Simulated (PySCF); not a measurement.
Structure and norm of the vector part βᵢ = ⅓ Σⱼ (βᵢⱼⱼ + βⱼᵢⱼ + βⱼⱼᵢ) of the static first hyperpolarisability

Level of theory: quadratic response CAM-B3LYP/aug-cc-pVDZ first hyperpolarisability, Taylor convention, gas phase (PySCF 2.14.0). Geometry: PBE0-D3(BJ)/def2-SVP.

Each molecule in one low-energy conformer. The parent is Cn1cccc1B(F)F.

The calculation is non-relativistic, which matters for the atoms heavier than Zn.

Question: Order by norm of the vector part βᵢ = ⅓ Σⱼ (βᵢⱼⱼ + βⱼᵢⱼ + βⱼⱼᵢ) of the static first hyperpolarisability, lowest first.
A. Cn1cccc1B(F)F
B. C#Cc1ccc(B(F)F)n1C
C. CSc1ccc(B(F)F)n1C
D. Cn1c(Br)ccc1B(F)F

Answer: A (96 au), B (190 au), D (313 au), C (547 au).

All values:
```
          molecule                 change  static β vector norm (au)  static β HRS (au)  S1 (eV)
     Cn1cccc1B(F)F                   base                         96                 80     5.29
 Cn1c(Br)ccc1B(F)F       H replaced by Br                        313                155     5.18
 CSc1ccc(B(F)F)n1C     H replaced by SCH3                        547                258     4.83
C#Cc1ccc(B(F)F)n1C  H replaced by ethynyl                        190                149     4.75
```

Run times: 4 timed runs behind this (inputs of 15 to 19 atoms) took 62 s to 1.9 min of wall time each, on one thread of various AMD EPYC, Arm Neoverse and Intel Xeon processors. The hosts were shared with other jobs, which can slow a run.
